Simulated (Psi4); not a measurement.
Cl$_{5}$Ta, charge +1, quartet, at a GFN2-xTB geometry of the parent state (such geometries of metal compounds can be far from the true shape) (a state made from the parent by changing its charge; the spin is typed, not shown lowest) (core potentials on Ta).

Psi4 was given this input:
```
memory 2 GB

molecule {
1 4
Ta   -0.00000000    0.00000000    0.00000000
Cl    1.59861123   -0.60586928    1.55347509
Cl   -1.59861123    0.60586928   -1.55347509
Cl    0.28032479    2.17020709    0.55793071
Cl    1.25052377   -0.91398127   -1.64331859
Cl   -1.53084855   -1.25622582    1.08538789
}

set {
  basis def2-svp
  reference uhf
}

energy('scf')
print_variables()
```

**Question.** What does this run give for the <S^2>, number of basis functions?

**Answer.** 
<S^2>: 3.813
number of basis functions: 122

These values belong to the state on which the SCF converged, which isn't shown to be the lowest.
